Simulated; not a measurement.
Minus the highest occupied eigenvalue as an estimate of the ionisation energy, Cd20+ to Cd39+. The LB94 potential has the -1/r tail that LDA and GGA lack but no energy functional. Method: scalar-relativistic Kohn-Sham, LB94 model potential, spin-polarised, spherical densities, finite nucleus; open shells are filled with parallel spins first (spin-orbit coupling, left out, can overturn this in heavy ions); Fermi nuclear charge, rms radius 4.6087 fm; computed with a radial shooting solver on a logarithmic mesh with Libxc functionals.

Cd20+: configuration [Ar] 3d10; HOMO 3d; -e(HOMO) (eV) 958.53; <r> (bohr) 0.325; IE, NIST (eV) 963; kind theory
Cd21+: configuration [Ar] 3d9; HOMO 3d down; -e(HOMO) (eV) 1024.4; <r> (bohr) 0.320; IE, NIST (eV) 1026; kind theory
Cd22+: configuration [Ar] 3d8; HOMO 3d down; -e(HOMO) (eV) 1091.8; <r> (bohr) 0.315; IE, NIST (eV) 1095; kind theory
Cd23+: configuration [Ar] 3d7; HOMO 3d down; -e(HOMO) (eV) 1160.5; <r> (bohr) 0.311; IE, NIST (eV) 1167; kind theory
Cd24+: configuration [Ar] 3d6; HOMO 3d down; -e(HOMO) (eV) 1230.5; <r> (bohr) 0.306; IE, NIST (eV) 1237; kind theory
Cd25+: configuration [Ar] 3d5; HOMO 3d up; -e(HOMO) (eV) 1317.1; <r> (bohr) 0.301; IE, NIST (eV) 1320; kind theory
Cd26+: configuration [Ar] 3d4; HOMO 3d up; -e(HOMO) (eV) 1391.3; <r> (bohr) 0.297; IE, NIST (eV) 1401; kind theory
Cd27+: configuration [Ar] 3d3; HOMO 3d up; -e(HOMO) (eV) 1466.8; <r> (bohr) 0.293; IE, NIST (eV) 1477; kind theory
Cd28+: configuration [Ar] 3d2; HOMO 3d up; -e(HOMO) (eV) 1543.7; <r> (bohr) 0.289; IE, NIST (eV) 1558; kind theory
Cd29+: configuration [Ar] 3d1; HOMO 3d up; -e(HOMO) (eV) 1621.8; <r> (bohr) 0.285; IE, NIST (eV) 1635; kind theory
Cd30+: configuration [Ar]; HOMO 3p; -e(HOMO) (eV) 1863.7; <r> (bohr) 0.318; IE, NIST (eV) 1852; kind semi-emp.
Cd31+: configuration [Ne] 3s2 3p5; HOMO 3p down; -e(HOMO) (eV) 1935.1; <r> (bohr) 0.315; IE, NIST (eV) 1918; kind semi-emp.
Cd32+: configuration [Ne] 3s2 3p4; HOMO 3p down; -e(HOMO) (eV) 2007.2; <r> (bohr) 0.312; IE, NIST (eV) 1998; kind semi-emp.
Cd33+: configuration [Ne] 3s2 3p3; HOMO 3p up; -e(HOMO) (eV) 2091.3; <r> (bohr) 0.310; IE, NIST (eV) 2091; kind semi-emp.
Cd34+: configuration [Ne] 3s2 3p2; HOMO 3p up; -e(HOMO) (eV) 2165.5; <r> (bohr) 0.307; IE, NIST (eV) 2195; kind semi-emp.
Cd35+: configuration [Ne] 3s2 3p1; HOMO 3p up; -e(HOMO) (eV) 2240.2; <r> (bohr) 0.304; IE, NIST (eV) 2250; kind semi-emp.
Cd36+: configuration [Ne] 3s2; HOMO 3s; -e(HOMO) (eV) 2432.4; <r> (bohr) 0.312; IE, NIST (eV) 2427; kind semi-emp.
Cd37+: configuration [Ne] 3s1; HOMO 3s up; -e(HOMO) (eV) 2509.6; <r> (bohr) 0.310; IE, NIST (eV) 2498.6; kind semi-emp.
Cd38+: configuration [Ne]; HOMO 2p; -e(HOMO) (eV) 5868.0; <r> (bohr) 0.112; IE, NIST (eV) 5839; kind semi-emp.
Cd39+: configuration [He] 2s2 2p5; HOMO 2p down; -e(HOMO) (eV) 6068.9; <r> (bohr) 0.111; IE, NIST (eV) 6039; kind semi-emp.

Reference values: NIST Atomic Spectra Database (exp. = measured, semi-emp. = semi-empirical, theory = theoretical value adopted there). Open shells are spherical and high-spin; term and fine-structure splittings are not resolved.

Timing: 20 timed runs behind this took 0.05 to 0.1 s of wall time each (median 0.08 s), on one thread (processor not recorded).
